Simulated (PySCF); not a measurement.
C2H5O2, SMILES C(C)(=[OH+])O, charge +1. Atoms are numbered in the order given.

```xyz
9

C     -1.4090     0.1513     0.0891
C      0.0545    -0.0211    -0.0105
O      0.5501    -0.4054    -1.1211
O      0.8815     0.2196     0.9425
H     -1.6428     1.2005    -0.1755
H     -1.9150    -0.4996    -0.6364
H     -1.7697    -0.0399     1.1099
H      1.5304    -0.4657    -1.1210
H      0.4718     0.5098     1.7807
```
Charge +1, spin multiplicity 1.

Coordinates come from a B3LYP-D3(BJ)/def2-SVP optimisation. The isomer is the one that the SMILES or the coordinates give; other isomers of the formula were not compared. The values are those of a single conformer.

These are M06-2X/def2-TZVPD run with PySCF values and carry that method's errors.

Mulliken values depend strongly on the basis, most of all with diffuse functions as here. ESP charges are fitted to the potential on shells at 1.4 to 2.0 van der Waals radii. Atomic charges (e):

| atom | IAO | Mulliken | ESP fit | meta-Löwdin |
|---|---|---|---|---|
| C1 | -0.47 | -1.16 | -0.59 | -0.38 |
| C2 | 0.65 | 1.13 | 0.67 | … |
| O3 | -0.34 | -0.45 | -0.38 | -0.31 |
| O4 | -0.37 | -0.48 | -0.43 | -0.34 |
| H5 | 0.23 | 0.36 | 0.25 | … |
| H6 | 0.23 | 0.32 | 0.27 | … |
| H7 | 0.20 | 0.40 | 0.22 | … |
| H8 | 0.43 | 0.45 | 0.50 | … |
| H9 | 0.44 | 0.42 | 0.49 | … |

### Question
Fill in the missing entries. (The exact figures need the calculation; the answer reports its results.)

### Answer

- C2, meta-Löwdin: 0.64
- H5, meta-Löwdin: 0.20
- H6, meta-Löwdin: 0.19
- H7, meta-Löwdin: 0.17
- H8, meta-Löwdin: 0.41
- H9, meta-Löwdin: 0.42
